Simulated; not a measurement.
All-electron atom: the tellurium ion Te1.5+ in [Kr] 4d10 5s2 5p(up 2.25, down 0.25) (fractional occupations, a model configuration). All-electron calculation, scalar-relativistic Kohn-Sham, LDA (Slater exchange, Perdew-Wang correlation), spin-polarised, spherical densities, point nucleus. Program: a radial shooting solver on a logarithmic mesh with Libxc functionals.

Unscreened Slater integrals over Kohn-Sham orbitals (cm^-1). They are taken over the spin-up orbitals.

| integral | value |
|---|---|
| F0(5p,5p) | 82810 |
| F2(5p,5p) | 44698 |
| F0(5p,5s) | 89549 |
| G1(5p,5s) | 59076 |
| F0(5p,4d) | 103730 |
| F2(5p,4d) | 28417 |
| G1(5p,4d) | 9260.6 |
| G3(5p,4d) | 8425.4 |
| F0(5s,5s) | 98852 |
| F0(5s,4d) | 120850 |
| G2(5s,4d) | 15559 |
| F0(4d,4d) | 204000 |
| F2(4d,4d) | 102700 |
| F4(4d,4d) | 67887 |

Derived for the open shells (J is the average intra-shell exchange parameter used in DFT+U). 5p: J = F2/5 = 8940 cm^-1.

Timing: the run behind this needed 0.29 s (wall time) on one thread (processor not recorded).
